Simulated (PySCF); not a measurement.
Correlation energy of Pu (plutonium, neutral)

[Rn] 5f6 6d2, one real determinant (an excited configuration). All numbers are calculated (PySCF 2.14, scalar relativity by spin-free X2C-1e, in cc-pVDZ-X2C). Frozen: [Xe] 4f14 5d10; 16 electrons correlated.

| level | correlation energy (mhartree) |
| --- | --- |
| CCSD | -411.68 |
| (T) | -14.82 |
| CCSD(T) | -426.50 |

Diagnostics: T1 = 0.011, D1 = 0.0265, largest double amplitude 0.038.

The real determinant used has ⟨L²⟩ near 24 against 42 for a pure I term, so it mixes terms. Spin-orbit coupling, absent here, splits the open shell strongly.

Cost of the coupled-cluster step: roughly 30 core-seconds, for 16 correlated electrons.

The reference is one real determinant that mixes LS terms of this configuration.
